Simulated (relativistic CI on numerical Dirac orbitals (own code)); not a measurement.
# Slater and spin-orbit integrals, Rf⁸⁶⁺

Calculated at this level of theory: Dirac-Coulomb-Breit CI, orbitals from a KLI potential per configuration, QED by a radiative potential, unscaled Slater integrals (own radial code, finite nucleus).

Slater integrals F^k, G^k are unscaled and averaged over j, outside the closed core [Ne]; ζ comes from projecting the Hamiltonian with its Breit term on Σ l·s of the shell.

- 3s2.3p5.3d: ζ(3p) = 1.0384e+07, F^2(3p,3d) = 813980, G^1(3p,3d) = 857150, G^3(3p,3d) = 572410, ζ(3d) = 1.2127e+06 cm⁻¹; <r>(3p) = 0.1189, <r^2>(3p) = 0.01659, <r>(3d) = 0.1089, <r^2>(3d) = 0.0137 (bohr units).
- 3s.3p6.3d: G^2(3s,3d) = 715690, ζ(3d) = 1.217e+06 cm⁻¹; <r>(3s) = 0.1155, <r^2>(3s) = 0.01542, <r>(3d) = 0.1089, <r^2>(3d) = 0.01371 (bohr units).
- 3s2.3p5.4s: ζ(3p) = 1.044e+07, G^1(3p,4s) = 120690 cm⁻¹; <r>(3p) = 0.1186, <r^2>(3p) = 0.0165, <r>(4s) = 0.2205, <r^2>(4s) = 0.05511 (bohr units).

Averages of the first 10 configurations, taken without configuration mixing, which lowers the lowest level and can move excited configurations by several eV; other configurations of the list can lie among them:

| Configuration | Parity | States | Average energy above the lowest level (eV) |
| --- | --- | --- | --- |
| 3s2.3p6 | even | 1 | 1.0 |
| 3s2.3p5.3d | odd | 60 | 1269.0 |
| 3s.3p6.3d | even | 20 | 2937.9 |
| 3s2.3p5.4s | odd | 12 | 5659.4 |
| 3s2.3p5.4p | even | 36 | 6310.3 |
| 3s2.3p5.4d | odd | 60 | 6829.6 |
| 3s2.3p5.4f | even | 84 | 7068.4 |
| 3s.3p6.4s | even | 4 | 7335.7 |
| 3p6.3d2 | even | 45 | 5893.1 |
| 3p5.3d3 | odd | 720 | 7156.2 |

Run time: the calculation behind this took 1.3 s (wall time) on one thread of Intel Xeon 6975P-C (Granite Rapids). The host was shared with other jobs.
